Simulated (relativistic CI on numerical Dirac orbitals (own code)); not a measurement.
Computed by Dirac-Coulomb-Breit CI, separate exchange-only KLI orbitals for each configuration, a model potential for QED, unscaled Slater integrals (own radial code, finite nucleus).

The strongest absorption lines from the ground level of an ion, among the configurations computed and to levels below about 465 eV (vacuum wavelength in Å, gf): 26.661 (0.094), 26.942 (0.12), 27.186 (0.34), 27.230 (2.2), 27.392 (0.077), 27.495 (1.1), 27.577 (0.14), 27.806 (0.06).

Task: Which ion is it?
A. Og⁶⁹⁺
B. Hs⁵⁹⁺
C. Cf⁴⁹⁺
D. Hs⁵⁷⁺

Result: B. Hs⁵⁹⁺ has 49 electrons and the ground level 4s2 4p6 4d10 4f3 4I°_9/2; the strongest line goes to 4s2 4p6 4d9 4f4 4I_9/2. The pattern of lines fixes the number of electrons, and along that sequence the line energies rise steadily with the charge (about as its square where n changes within one kind of shell, about linearly where n is kept but much faster in heavy ions where fine structure, which grows about as Z⁴, sets the gap, and irregularly where shells cross), which fixes Z. Configurations outside the model, such as inner-shell arrays, can give stronger lines. At this charge energies of transitions that change n are usually good to better than 1 %, and those within a shell (Δn = 0) to a few per cent.

LS names give the leading component of a level, which can be under half, so a name can repeat, a term be missing and a line seem to break the LS rules.

Time and hardware: the calculation behind this took 2.1 s of wall time on one thread (processor not recorded).
